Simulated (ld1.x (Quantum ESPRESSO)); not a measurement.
Md (Z = 101), TM: configuration errors across variants

```json
{
  "Element": "mendelevium",
  "Generator": "ld1.x (Quantum ESPRESSO) 7.5",
  "Type": "norm-conserving Troullier–Martins (Kleinman–Bylander form)",
  "Functional": "PBEsol",
  "Relativity": "fully relativistic",
  "Frozen core": "[Xe] 4f14 5d10 6s2",
  "Valence charge": "21",
  "Reference configuration": "5f13 6p6 6d0.5 7s1.5 7p0",
  "Partial waves": "6p (bound): rc 2.30 bohr; 6d (bound): rc 4.20 bohr; 5f (bound): rc 1.25 bohr; 7s (bound): rc 2.30 bohr",
  "Local potential": "the s channel",
  "Core correction": "Bessel-smoothed model core inside 1.20 bohr"
}
```

Open shells are filled in proportion to 2j + 1 (rel_dist='average').

All-electron excitation energies from the reference (eV): (1) 5f13 6p6 6d0 7s2 7p0 -1.850; (2) 5f13 6p6 6d0 7s1 7p0 5.006; (3) 5f13 6p6 6d0 7s0 7p0 17.720; (4) 5f12 6p6 6d0 7s0 7p0 45.335; (5) 5f13 6p6 6d0 7s0 7p1 9.514; (6) 5f12 6p6 6d1 7s1 7p0 12.626; (7) 5f11 6p6 6d0 7s0 7p0 89.097.

Tests that are not counted but printed errors over 1 eV. “wave 7s (bound): rc 2.30 bohr becomes 7s (bound): rc 1.98 bohr”: 5f12 6p6 6d1 7s1 7p0 (solver errors, printed error -2.3 eV).

2 further variants failed, have other tests or too few solved ones, and are left out.

A true bound ghost makes a file unfit for plane-wave use even where its test errors are small: the radial tests pick states by their node count and pass the ghost by. Where a test does run into it, the solver fails or the error is huge.

Errors AE − PS in meV (a dash: test not solved or not reliable):

| change | (1) | (2) | (3) | (4) | (5) | (6) | (7) | bound ghosts |
| --- | --- | --- | --- | --- | --- | --- | --- | --- |
| base | +0.4 | +6.1 | -2.6 | -465 | -313 | -451 | -2175 | none |
| wave 7s (bound): rc 2.30 bohr becomes 7s (bound): rc 1.98 bohr | -1.1 | +21 | +2.5 | -583 | -230 | – | -2515 | s (extra level of the local part) |
| wave 7s (bound): rc 2.30 bohr becomes 7s (bound): rc 2.16 bohr | -0.2 | +10 | +4.3 | -510 | -257 | -74 | -2285 | none |
| wave 7s (bound): rc 2.30 bohr becomes 7s (bound): rc 2.46 bohr | +0.4 | +4.3 | -9.1 | -436 | -372 | -537 | -2118 | none |
| wave 7s (bound): rc 2.30 bohr becomes 7s (bound): rc 2.64 bohr | +0.3 | +3.7 | -12 | -421 | -398 | -554 | -2084 | none |
| wave 7s (bound): rc 2.30 bohr becomes 7s (bound): rc 2.92 bohr | +0.1 | +3.1 | -13 | -401 | -418 | -563 | -2037 | none |
| wave 7s (bound): rc 2.30 bohr becomes 7s (bound): rc 3.46 bohr | +0.4 | +4.0 | -17 | -452 | -411 | -554 | -2150 | none |

Task: Give the same row for: wave 7s (bound): rc 2.30 bohr becomes 7s (bound): rc 3.16 bohr.

Result: +0.3, +3.3, -13, -412, -415, -561, -2061; bound ghosts: none.

Timing: 8 timed runs behind this took 6.4 to 7.1 s of wall time each (median 6.7 s), on one thread (processor not recorded).
